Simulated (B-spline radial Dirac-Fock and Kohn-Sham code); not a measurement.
Levels of muonic ²²⁰Ra

Nucleus: ²²⁰Ra, Fermi distribution (skin thickness 2.3 fm), rms radius 5.6683 fm (measured, Angeli and Marinova 2013).

Calculated with an atomic code on a B-spline grid, using the Dirac equation of a negative muon with reduced mass in the field of a spherical finite nucleus, with the Uehling potential to all orders; nuclear polarisation, deformation, hyperfine structure, self-energy, higher-order vacuum polarisation, relativistic recoil and electron screening are left out. For strongly deformed nuclei the low levels mix with nuclear rotations, which this model lacks.

| level | binding (keV) | point nucleus, no QED (keV) | vacuum polarisation (keV) | ⟨r⟩ (fm) |
| --- | --- | --- | --- | --- |
| 1s1/2 | 11580 | 24650 | 72.203 | 8.0 |
| 2s1/2 | 4039 | 6354 | 21.836 | 23.2 |
| 2p1/2 | 5489 | 6354 | 37.092 | 14.5 |
| 2p3/2 | 5276 | 5592 | 34.275 | 15.2 |
| 3s1/2 | 1998 | 2735 | 8.669 | 47.2 |
| 3p1/2 | 2448 | 2735 | 12.528 | 35.9 |
| 3p3/2 | 2394 | 2507 | 11.948 | 36.7 |
| 3d3/2 | 2513 | 2507 | 12.751 | 28.9 |
| 3d5/2 | 2457 | 2448 | 11.875 | 29.9 |

**Question.** By how much does the finite nuclear size lower the 1s binding energy?

**Answer.** By 13150 keV, 53.34 % of the point-nucleus value (point value plus vacuum polarisation less the binding energy). The 1s orbit has ⟨r⟩ = 8.0 fm.
